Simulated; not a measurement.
Program: an electronic-structure code.

The input (input.yaml):

```yaml
accuracy: low
crystal:
  lattice:
    - [9.58284, 0.0, 0.0]
    - [0.0, 9.58284, 0.0]
    - [0.0, 0.0, 9.58284]
  atoms:
    - { symbol: S, position: [0.05755435, 0.95386546, 0.90102981] }
    - { symbol: C, position: [0.14668408, 0.85576666, 0.80592241] }
    - { symbol: S, position: [0.22131586, 0.73204135, 0.7225154] }
    - { symbol: S, position: [0.42660906, 0.47709711, 0.4233951] }
    - { symbol: C, position: [0.4668211, 0.48325907, 0.26083732] }
    - { symbol: S, position: [0.50208392, 0.50484296, 0.10408332] }
    - { symbol: S, position: [0.87186346, 0.97281553, 0.54289363] }
    - { symbol: C, position: [0.73882335, 0.87913051, 0.56501921] }
    - { symbol: S, position: [0.6040938, 0.78866183, 0.56711155] }
    - { symbol: S, position: [0.73401473, 0.49242449, 0.76281142] }
    - { symbol: C, position: [0.72753296, 0.36320805, 0.86328637] }
    - { symbol: S, position: [0.74233058, 0.22927178, 0.95800474] }
    - { symbol: S, position: [0.92565654, 0.59163153, 0.04197756] }
    - { symbol: C, position: [1.05086908, 0.49359871, 0.04682024] }
    - { symbol: S, position: [1.17534694, 0.40854798, 0.09876074] }
    - { symbol: S, position: [0.33214138, 0.86509052, 0.1851636] }
    - { symbol: C, position: [0.48883896, 0.89972475, 0.15196746] }
    - { symbol: S, position: [0.64341571, 0.93187425, 0.11805861] }
    - { symbol: S, position: [0.75828088, 0.31150595, 0.32809736] }
    - { symbol: C, position: [0.85017271, 0.43807497, 0.37649316] }
    - { symbol: S, position: [0.93623503, 0.56051271, 0.43199344] }
    - { symbol: S, position: [0.15214363, 0.33624384, 0.74681957] }
    - { symbol: C, position: [0.29676332, 0.26914432, 0.71902233] }
    - { symbol: S, position: [0.44189373, 0.19702457, 0.70923201] }
basis:
  ecutwfc: 420.0
kpoints:
  mp_grid: { grid: [1, 1, 1] }
hamiltonian:
  xc: pbe
  dispersion: d3bj
scf:
  occupations: { method: fermi_dirac, width: 0.05 }
  lower_state_search: "off"
  max_iter: 59
md:
  timestep: 1
  n_steps: 25
  ensemble: nvt_langevin
  temperature: 350.0
  initial_velocities: maxwell_boltzmann
  seed: 1048
  friction: 0.5
  pressure: 1.0
```

Launched with:

```bash
$ dft run input.yaml --threads 1 --pin off --max-ram 3072MiB --backend cpu --events-out ev --progress --plain --runs-dir out
```

**Question.** What happens when this is run?

**Answer.** The program refused the input.

```
Error: invalid value for `md.pressure`: only applies to ensemble: npt_langevin — drop it or switch ensemble
```

Cost: the PBE-D3(BJ) dynamics run behind this (24 atoms in its input) lasted 0.02 s of wall time on one thread of Arm Neoverse V1. The host was shared, and the program was a development build.
